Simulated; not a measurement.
Results of a calculation; reference values are marked as such.
All-electron atom: Fe IV in [Ar] 3d4.75 4f0.25 (fractional occupations, a model configuration). Code: a radial shooting solver on a logarithmic mesh with Libxc functionals. Model: non-relativistic Kohn-Sham, LDA (Slater exchange, Perdew-Wang correlation), spin-unpolarised, spherical densities, point nucleus.

Normalised radial functions P(r) = r R(r), r in bohr:

```
   r/bohr * 3p, o 3d (the largest magnitude, 1.17, reaches the edge; | marks zero, & curves that meet)
 0.006078                             &
 0.007019                             &
 0.008106                             &
 0.009362                             &
  0.01073                             &
  0.01239                             o*
  0.01431                             o*
  0.01652                             o*
  0.01908                             o*
  0.02204                             o *
  0.02545                             o *
  0.02939                             o  *
  0.03367                             o  *
  0.03889                             o   *
  0.04491                             o    *
  0.05186                             o     *
   0.0599                             |o      *
  0.06917                             |o       *
  0.07989                             |o        *
  0.09226                             |o          *
   0.1057                             | o          *
   0.1221                             |  o          *
    0.141                             |   o         *
   0.1628                             |    o        *
    0.188                             |     o     *
   0.2172                             |       o *
   0.2508                             |     *   o
   0.2896                             |*           o
   0.3318                         *   |              o
   0.3832                   *         |                o
   0.4426             *               |                   o
   0.5111       *                     |                    o
   0.5903    *                        |                      o
   0.6817  *                          |                      o
   0.7873  *                          |                      o
   0.9093     *                       |                    o
    1.042        *                    |                   o
    1.203             *               |                o
    1.389                 *           |             o
    1.605                     *       |          o
    1.853                        *    |        o
     2.14                          *  |     o
    2.472                            *|   o
    2.854                            *| o
     3.27                             *o
    3.777                             *o
    4.362                             &
    5.037                             &
    5.818                             &
    6.719                             &
    7.759                             &
    8.961                             &
    10.27                             &
    11.86                             &
    13.69                             &
    15.81                             &
```

3p: eigenvalue -99.944 eV, 1 radial node at r = 0.299 bohr, <r> = 0.845 bohr, 90 % of the charge inside 1.30 bohr. 3d: eigenvalue -47.075 eV, 0 radial nodes, <r> = 0.966 bohr, 90 % of the charge inside 1.62 bohr.

Time and hardware: the calculation behind this took 0.07 s of wall time on one thread (processor not recorded).
